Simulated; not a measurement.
Fl, configuration [Rn] 5f14 6d10 7s2 7p2 (a chosen configuration; the ground configuration is not known). Method: scalar-relativistic Kohn-Sham, PBE, spin-polarised, spherical densities, point nucleus; open shells are filled with parallel spins first (spin-orbit coupling, left out, can overturn this in heavy ions); hard spherical wall at 2.5 bohr; computed with a radial shooting solver on a logarithmic mesh with Libxc functionals.

Normalised radial functions P(r) = r R(r), r in bohr:

| r | 7s down | 7p down | 6f up |
|---|---|---|---|
| 0.0008729 | 0.0923 | 0.0046 | 0.0000 |
| 0.001 | 0.0973 | 0.0056 | 0.0000 |
| 0.001146 | 0.1021 | 0.0069 | 0.0000 |
| 0.001313 | 0.1067 | 0.0084 | 0.0000 |
| 0.001504 | 0.1110 | 0.0103 | 0.0000 |
| 0.001737 | 0.1149 | 0.0127 | 0.0000 |
| 0.00199 | 0.1179 | 0.0155 | 0.0000 |
| 0.00228 | 0.1199 | 0.0190 | 0.0000 |
| 0.002612 | 0.1206 | 0.0231 | 0.0000 |
| 0.002992 | 0.1198 | 0.0280 | 0.0000 |
| 0.003428 | 0.1171 | 0.0339 | 0.0000 |
| 0.003959 | 0.1117 | 0.0415 | 0.0000 |
| 0.004536 | 0.1037 | 0.0499 | 0.0000 |
| 0.005197 | 0.0927 | 0.0597 | 0.0000 |
| 0.005954 | 0.0782 | 0.0712 | 0.0000 |
| 0.006821 | 0.0599 | 0.0842 | 0.0001 |
| 0.007815 | 0.0378 | 0.0990 | 0.0001 |
| 0.008954 | 0.0120 | 0.1151 | 0.0002 |
| 0.01034 | -0.0189 | 0.1335 | 0.0003 |
| 0.01185 | -0.0504 | 0.1514 | 0.0005 |
| 0.01357 | -0.0827 | 0.1689 | 0.0008 |
| 0.01555 | -0.1136 | 0.1845 | 0.0013 |
| 0.01782 | -0.1404 | 0.1964 | 0.0021 |
| 0.02041 | -0.1596 | 0.2022 | 0.0034 |
| 0.02357 | -0.1675 | 0.1987 | 0.0054 |
| 0.02701 | -0.1594 | 0.1832 | 0.0083 |
| 0.03094 | -0.1332 | 0.1533 | 0.0127 |
| 0.03545 | -0.0877 | 0.1071 | 0.0191 |
| 0.04061 | -0.0247 | 0.0449 | 0.0283 |
| 0.04653 | 0.0502 | -0.0303 | 0.0414 |
| 0.05373 | 0.1314 | -0.1167 | 0.0605 |
| 0.06156 | 0.1952 | -0.1932 | 0.0846 |
| 0.07053 | 0.2298 | -0.2501 | 0.1154 |
| 0.08081 | 0.2205 | -0.2714 | 0.1529 |
| 0.09258 | 0.1594 | -0.2435 | 0.1959 |
| 0.1061 | 0.0501 | -0.1604 | 0.2414 |
| 0.1225 | -0.0959 | -0.0200 | 0.2867 |
| 0.1403 | -0.2261 | 0.1375 | 0.3187 |
| 0.1608 | -0.3054 | 0.2800 | 0.3307 |
| 0.1842 | -0.2970 | 0.3620 | 0.3127 |
| 0.211 | -0.1865 | 0.3455 | 0.2568 |
| 0.2418 | 0.0059 | 0.2160 | 0.1598 |
| 0.277 | 0.2234 | -0.0039 | 0.0261 |
| 0.3199 | 0.3938 | -0.2677 | -0.1403 |
| 0.3665 | 0.4228 | -0.4577 | -0.2973 |
| 0.4199 | 0.2908 | -0.5098 | -0.4259 |
| 0.4811 | 0.0256 | -0.3837 | -0.4986 |
| 0.5512 | -0.2884 | -0.1000 | -0.4953 |
| 0.6315 | -0.5399 | 0.2612 | -0.4085 |
| 0.7293 | -0.6320 | 0.6002 | -0.2325 |
| 0.8355 | -0.5087 | 0.7634 | -0.0053 |
| 0.9572 | -0.2030 | 0.7035 | 0.2560 |
| 1.097 | 0.2096 | 0.4139 | 0.5237 |
| 1.256 | 0.6256 | -0.0457 | 0.7682 |
| 1.439 | 0.9421 | -0.5574 | 0.9559 |
| 1.662 | 1.0765 | -0.9783 | 1.0401 |
| 1.905 | 0.9565 | -1.0748 | 0.9370 |
| 2.182 | 0.5826 | -0.7413 | 0.5868 |
| 2.5 | 0.0000 | 0.0000 | 0.0000 |

7s down: eigenvalue 29.647 eV, 6 radial nodes at r = 0.00949, 0.0425, 0.112, 0.241, 0.487, 1.03 bohr, <r> = 1.56 bohr, 90 % of the charge inside 2.05 bohr. 7p down (empty): eigenvalue 70.321 eV, 5 radial nodes at r = 0.0441, 0.125, 0.276, 0.573, 1.24 bohr, <r> = 1.58 bohr, 90 % of the charge inside 2.12 bohr. 6f up (empty): eigenvalue 71.713 eV, 2 radial nodes at r = 0.284, 0.838 bohr, <r> = 1.56 bohr, 90 % of the charge inside 2.05 bohr.

The run behind this needed 0.31 s of wall time on one thread (processor not recorded).
